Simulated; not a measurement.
Molecule: C2H6BO, net charge 0, doublet state. SMILES: CC[B]O
Structure (B3LYP-D3(BJ)/def2-TZVP minimum search):
```
C
H 1 1.0988
H 1 1.0988 2 105.04
C 1 1.5307 2 110.42 3 119.05
H 4 1.0914 1 111.10 2 -178.21
H 4 1.0914 5 107.26 1 121.59
H 4 1.0917 5 107.86 6 115.95
B 1 1.5635 2 106.70 3 -113.03
O 8 1.3448 1 122.83 2 55.94
H 9 0.9623 8 114.81 1 -180.00
```
Charge 0, spin multiplicity 2.

Wanted: atomisation energy, in kcal/mol. Conventions: dispersion terms only where a functional's name holds one; non-relativistic; valence correlation only; UHF or UKS for open shells; six Cartesian d functions in 6-31G* and its kin unless marked 5d; spin-orbit terms left out; atomisation electronic, to ground-state atoms. Basis-set limits of correlation are two-point, X^-3; Hartree-Fock from the larger set. Ab initio and DFT rows: single points at B3LYP-D3(BJ) geometries.

| species | coefficient | E at HF/6-31G*, Eh | E at PBE0/def2-TZVPD, Eh |
|---|---|---|---|
| CC[B]O | -1 | -178.76457 | -179.73447 |
| B atom | +1 | -24.52204 | -24.61833 |
| C atom | +2 | -37.68086 | -37.80543 |
| H atom | +6 | -0.49823 | -0.50104 |
| O atom | +1 | -74.78393 | -75.01925 |

Coupled cluster is a level with limits of its own, used here on species with T1 under 0.025 (0.045 for open shells) and stable references: CCSD(T)/CBS(cc-pVTZ,cc-pVQZ). Value to compare with, CCSD(T)/CBS(cc-pVTZ,cc-pVQZ): 922.8 kcal/mol. 1 Eh = 627.5095 kcal/mol.

Task: Work the quantity out at each level, and compare with CCSD(T)/CBS(cc-pVTZ,cc-pVQZ).

Result: 
- HF/6-31G*: the sum of coefficient times E is 1.10750 Eh, or 694.97 kcal/mol. Result: 695.0 kcal/mol. Its difference against CCSD(T)/CBS(cc-pVTZ,cc-pVQZ) is -227.8 kcal/mol.
- PBE0/def2-TZVPD: the sum of coefficient times E is 1.47979 Eh, or 928.58 kcal/mol. Result: 928.6 kcal/mol. Its difference against CCSD(T)/CBS(cc-pVTZ,cc-pVQZ) is 5.8 kcal/mol.
